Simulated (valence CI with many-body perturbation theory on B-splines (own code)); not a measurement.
# Og XLVI in three bases

Calculated by relativistic CI+MBPT: five valence electrons over a frozen Dirac-Fock core [Xe] 4f14, a basis of 7 s, 7 p, 8 d, 6 f, 4 g, 1 h functions for each j, with the one-electron correlation potential Σ1, the two-electron term Σ2, the three-electron term Σ3, Breit, model QED; selected CI, second order for the rest, scaled by the run's own slope (own B-spline code, finite nucleus).

No measured spectrum was set against this ion. As an estimate, large intervals hold to a few tenths of a per cent, small ones and those within an open d or f shell to about a per cent. Among the levels kept, up to 250 cm⁻¹ of a level comes from second order outside the variational space, and about a tenth of that is noise between levels of different J, which matters for small intervals. The list stops below the first excitations out of the core. Only levels of the ground parity were solved; by the run's estimate the other parity begins above the list, which can be wrong where configurations are misplaced. The start configuration was taken from a lighter ion of the sequence.

The reference run has the lowest level (5d3/2^4 5d5/2) J=5/2 and an ionisation energy of 1778.87 eV. Its largest variational space holds 20000 state functions.

Levels are named by their leading jj configuration (3d3/2^4 stands for four electrons in 3d with j = 3/2), which in mixed levels can hold well under half, so a name can repeat and another be missing. Letters in brackets count levels of one name in rising energy.

Changed runs:
A. basis 6 s, 6 p, 5 d, 5 f, 1 g
B. basis 5 s, 5 p, 4 d, 4 f

Excitation energies of the reference run in cm⁻¹, and shifts in cm⁻¹:

| Level | Reference | A | B |
| --- | --- | --- | --- |
| (5d3/2^3 5d5/2^2) J=5/2 [a] | 400937 | -353 | -877 |
| (5d3/2^3 5d5/2^2) J=7/2 [a] | 433156 | -174 | +233 |
| (5d3/2^3 5d5/2^2) J=3/2 [a] | 438026 | -139 | +144 |
| (5d3/2^3 5d5/2^2) J=11/2 | 441557 | -49 | +315 |
| (5d3/2^3 5d5/2^2) J=9/2 | 454852 | -171 | +772 |
| (5d3/2^3 5d5/2^2) J=5/2 [b] | 465206 | -124 | +1217 |
| (5d3/2^3 5d5/2^2) J=7/2 [b] | 476388 | -7.5 | +1423 |
| (5d3/2^3 5d5/2^2) J=1/2 | 478206 | -61 | +1486 |
| (5d3/2^3 5d5/2^2) J=3/2 [b] | 529633 | +154 | +2238 |
| (5d3/2^2 5d5/2^3) J=5/2 [a] | 830077 | -435 | -969 |
| (5d3/2^2 5d5/2^3) J=7/2 [a] | 856982 | -338 | +12 |
| (5d3/2^2 5d5/2^3) J=11/2 | 862329 | -239 | +45 |
| Ionisation energy (eV) | 1778.87 | -0.09 | -0.27 |

Run times: 3 timed runs behind this needed 50 s to 2.4 min of wall time each, on one thread of Arm Neoverse V2. The hosts were shared with other jobs, which can slow a run.
